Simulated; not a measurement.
Reaction (ligand exchange at a Ga–C bond): `C=C[CH2][GaH][Cl]` + HCl → `[Cl][GaH][Cl]` + `C=CC`

Program: an electronic-structure code. Geometries: PBE0-D4/def2-TZVP. ΔE: electronic, gas phase. CCSD(T)/CBS is the MP2 limit (def2-TZVPP, def2-QZVPP) plus CCSD(T) − MP2 in def2-TZVPP, frozen cores. This one scheme is used for every species. Functionals use def2-TZVPP. B3LYP here is the variant with VWN-RPA as its local correlation; programs differ in this. For Ga outer-core shells are correlated without core-valence functions, which leaves a few kJ/mol of doubt a bond. Scalar relativity is left out up to krypton. Each species was taken in one conformer, which may not be the lowest.

```tsv
level	ΔE (kJ/mol)	difference from CCSD(T)/CBS
LDA (SPW92)	-113.4	6.7
B3LYP-D4	-125.0	-4.9
BHLYP-D4	-133.6	-13.5
PBE-QIDH	-127.9	-7.8
BLYP	-130.8	-10.7
PBE0	-128.6	-8.5
r2SCANh	-129.5	-9.4
BHLYP	-141.2	-21.1
LC-ωPBE	-128.9	-8.8
RPA@PBE/def2-TZVPP	-116.5	3.6
HF/def2-SVP	-159.8	-39.7
MP2/def2-SVP	-133.6	-13.5
CCSD(T)/def2-SVP	-136.0	-15.9
MP2/def2-TZVPP	-119.5	0.6
CCSD(T)/def2-TZVPP	-121.4	-1.3
SCS-MP2/def2-QZVPP	-124.7	-4.6
CCSD(T)/CBS	-120.1	0
```

Largest T1 diagnostic among the species: 0.012.

From r2SCAN to r2SCAN0 (25 % exact exchange), in def2-TZVPP and without D4, ΔE moves by −3.5 kJ/mol. At CCSD(T), def2-SVP lies −15.9 kJ/mol from the extrapolated value and def2-TZVPP −1.3 kJ/mol.

CCSD(T)/CBS has its own doubt, a few kJ/mol and more with outer-core shells, so smaller differences from it don't rank the levels.

Wall times of runs on species here (2 to 11 atoms): CCSD(T)/def2-QZVPP single point, 0.95 s on 2 threads; BHLYP-D4/def2-TZVPP single point (4 runs), 0.25 to 4.9 s each on 2 to 4 threads; CCSD(T)/def2-TZVPP single point (4 runs), 0.25 s to 5.1 min each on 2 to 4 threads; PBE0-D4/def2-TZVP vibrational analysis (4 runs), 1.5 s to 3.9 min each on 2 to 4 threads. The processor was Arm Neoverse V1 (where recorded). Some hosts were shared with other jobs. The program was a development build.
